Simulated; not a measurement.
A nudged elastic band was laid between two geometries of ClH₇OSi₃ (12 atoms, charge 0, multiplicity 1).

Level of theory: RKS B3LYP-D4/STO-3G.

```
movable images  : 5
climbing image  : yes
spring          : 5.0 eV/Å²
optimiser       : quadratic models (default)
start path      : through a guess of the saddle point
force threshold : 0.05 eV/Å
iteration limit : 60
end points      : relaxed
```

Image 0:

```xyz
12
Properties=species:S:1:pos:R:3
O -1.564 2.346 1.381
Si -0.835 0.788 1.257
Si 0.182 0.373 -0.732
Si 1.214 -1.639 -0.724
Cl 2.099 -2.050 -2.607
H -2.325 2.320 0.695
H 0.138 0.753 2.325
H -1.806 -0.265 1.506
H 1.164 1.390 -1.036
H -0.784 0.381 -1.809
H 0.304 -2.736 -0.468
H 2.289 -1.717 0.244
```

Image 6:

```xyz
12
Properties=species:S:1:pos:R:3
O -1.276 1.998 1.301
Si -1.508 0.024 1.108
Si -0.121 0.049 -0.757
Si 1.351 -1.665 -0.811
Cl 2.530 -1.687 -2.587
H -2.081 2.460 0.882
H -0.330 -0.102 2.008
H -1.397 2.242 2.282
H 0.687 1.251 -0.863
H -0.827 -0.012 -2.021
H 0.729 -2.974 -0.775
H 2.319 -1.639 0.266
```

Question: What changes between the two ends?

Answer: Bonds broken: Si2–H8. Bonds formed: O1–H8.

Question: What energy profile does the band end with?

Answer: It converged. The highest image is number 3 of 0 to 6, 3.35 eV above the first end and 0.93 eV above the last; the last end lies 2.42 eV above the first. Neighbouring images differ by up to 2.9 eV, so the band resolves the path poorly. A vibrational analysis at the climbing image gives one clearly imaginary mode, 1250i cm⁻¹: a first-order saddle point. The orbitals stay closed-shell, which can raise the energy where a bond breaks towards radicals; this wasn't checked here. Limits of this set-up: minimal basis.

| image | path coordinate (Å) | energy (eV) | Si2–H8 (Å) | O1–H8 (Å) |
| --- | --- | --- | --- | --- |
| 0 | 0.00 | 0.00 | 1.45 | 2.63 |
| 1 | 0.92 | 0.01 | 1.45 | 2.63 |
| 2 | 1.84 | 0.50 | 1.44 | 2.30 |
| 3 | 2.76 | 3.35 | 1.58 | 1.33 |
| 4 | 3.71 | 2.49 | 2.44 | 1.02 |
| 5 | 4.67 | 2.43 | 2.51 | 1.02 |
| 6 | 5.62 | 2.42 | 2.51 | 1.02 |

Question: What is the geometry of the highest image?

Answer: 
```xyz
12
Properties=species:S:1:pos:R:3
O -1.433 2.179 1.517
Si -1.047 0.309 1.330
Si 0.010 0.157 -0.691
Si 1.342 -1.665 -0.820
Cl 2.360 -1.745 -2.680
H -1.809 2.442 0.595
H 0.067 0.266 2.278
H -2.282 1.195 1.776
H 0.823 1.328 -0.955
H -0.937 0.079 -1.782
H 0.605 -2.908 -0.727
H 2.378 -1.692 0.192
```

Run time: 4.3 min on 1 thread of Intel(R) Xeon(R) Processor @ 2.70GHz, on a shared host, peak memory 0.15 GiB.
